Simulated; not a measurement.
Reactions of `[SiH3]CC[SiH3]`.

Computed with an electronic-structure code on PBE0-D4/def2-TZVP structures; ΔE is electronic, products minus reactants. CBS: MP2 limit from def2 TZ/QZ plus the TZ coupled-cluster correction, frozen cores. This one scheme is used for every species. DFT in def2-TZVPP. Open shells (•) are unrestricted, without spin–orbit coupling. Elements past krypton have def2 core potentials. For Hf outer-core shells are correlated without core-valence functions, which leaves a few kJ/mol of doubt a bond. Each species was taken in one conformer, which may not be the lowest.

```json
{"reaction": "`[SiH3]CC[SiH3]` → 2 `[CH2][SiH3]`•", "CCSD(T)/CBS(def2) (kJ/mol)": "372"}
{"reaction": "`[SiH3]CC[SiH3]` + `[CH3][Al]([OH])[F]` → `[CH3][Al]([OH])[SiH3]` + `FCC[SiH3]`", "CCSD(T)/CBS(def2) (kJ/mol)": "261"}
{"reaction": "`[SiH3]CC[SiH3]` + H₂ → SiH₄ + `CC[SiH3]`", "CCSD(T)/CBS(def2) (kJ/mol)": "-28"}
{"reaction": "`[SiH3]CC[SiH3]` + `[OH][Hf]([Cl])([Cl])[Cl]` → `[SiH3][O][Hf]([Cl])([Cl])[Cl]` + `CC[SiH3]`", "CCSD(T)/CBS(def2) (kJ/mol)": "?"}
{"reaction": "`[SiH3]CC[SiH3]` + `NBO` → `OBN[SiH3]` + `CC[SiH3]`", "CCSD(T)/CBS(def2) (kJ/mol)": "-54"}
{"reaction": "`[SiH3]CC[SiH3]` → `CC[SiH2][SiH3]`", "CCSD(T)/CBS(def2) (kJ/mol)": "?"}
{"reaction": "`[SiH3]CC[SiH3]` + `O[SiH2]F` → `F[SiH2]OC[SiH3]` + `C[SiH3]`", "CCSD(T)/CBS(def2) (kJ/mol)": "55"}
```

Q: Fill in the missing values. (Best estimate.)

A: Computed: `[SiH3]CC[SiH3]` + `[OH][Hf]([Cl])([Cl])[Cl]` → `[SiH3][O][Hf]([Cl])([Cl])[Cl]` + `CC[SiH3]`: -119.8 kJ/mol; `[SiH3]CC[SiH3]` → `CC[SiH2][SiH3]`: -9.6 kJ/mol.

Largest T1 diagnostic: 0.014, for `[OH][Hf]([Cl])([Cl])[Cl]`.

Wall times of runs on species here (2 to 14 atoms): PBE0-D4/def2-TZVPP single point (16 runs), 0.05 to 6 s each on 2 to 4 threads, plus one NVIDIA H100 GPU for one of the runs; PBE0-D4/def2-TZVP vibrational analysis (14 runs), 0.15 s to 3.3 min each on 2 to 4 threads, plus one NVIDIA H100 GPU for one of the runs. They ran on various AMD EPYC, Arm Neoverse and Intel Xeon processors (where recorded). Some hosts and some GPUs were shared, and the program was a development build.
